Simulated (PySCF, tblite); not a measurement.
Isomers of C6H11FOS. Computed values, GFN2-xTB/tblite, gas phase, harmonic and unscaled. This tight-binding method is rough: wavenumbers can miss measured ones by several per cent, in bad cases by 10 to 20. One conformer each.

Electronic energies: PBE0/pcSseg-1 single points on the GFN2-xTB geometries (PySCF, gas phase).

```tsv
SMILES	electronic energy, lowest = 0 (kcal/mol)
CC[C@@]1(F)[C@H](C)C[S@@]1=O	13.7
CS/C(=C/F)[C@@H](C)CO	0.0
CO[C@H](C)/C(=C\F)SC	4.0
```

Question: How do GFN2-xTB zero-point energies change the relative energies?

Answer: 
| SMILES | ZPE (kcal/mol) | of it from modes above 1550 cm⁻¹ | electronic (kcal/mol) | with ZPE, lowest = 0 (kcal/mol) | lowest mode (cm⁻¹) | rings |
| --- | --- | --- | --- | --- | --- | --- |
| CS/C(=C/F)[C@@H](C)CO | 99.8 | 50.6 | 0.0 | 0.0 | 32 | 0 |
| CO[C@H](C)/C(=C\F)SC | 99.2 | 49.7 | 4.0 | 3.4 | 41 | 0 |
| CC[C@@]1(F)[C@H](C)C[S@@]1=O | 101.1 | 47.5 | 13.7 | 15.0 | 57 | 1 |

The zero-point energies span 1.9 kcal/mol, from `CO[C@H](C)/C(=C\F)SC` to `CC[C@@]1(F)[C@H](C)C[S@@]1=O`. The order is unchanged.

Question: And how do the electronic energies of GFN2-xTB itself compare?

Answer: `CS/C(=C/F)[C@@H](C)CO` 10.7; `CO[C@H](C)/C(=C\F)SC` 13.1; `CC[C@@]1(F)[C@H](C)C[S@@]1=O` 0.0 kcal/mol, lowest = 0. Against the energies above, taken from the same isomer `CS/C(=C/F)[C@@H](C)CO`, the largest difference is 24.4 kcal/mol.

Question: What do entropy and thermal enthalpy add at 298.15 K and 1 bar (rigid rotor, harmonic oscillator, one conformer each)?

Answer: 
```tsv
SMILES	point group	symmetry number	S (cal/(mol K))	H − H(0) (kcal/mol)	ZPE + H − H(0) − TS (kcal/mol)
CS/C(=C/F)[C@@H](C)CO	C1	1	106.8	7.90	75.9
CO[C@H](C)/C(=C\F)SC	C1	1	107.9	8.07	75.1
CC[C@@]1(F)[C@H](C)C[S@@]1=O	C1	1	100.4	7.24	78.4
```

Wall-clock times with 20 atoms in the input: PBE0/pcSseg-1 NMR shielding in PySCF (3 runs), 45 s to 1.7 min each. They ran on one thread of Arm Neoverse V1 or Intel Xeon at 2.7 GHz. Each time covers all that its run computed. The hosts were shared with other jobs.
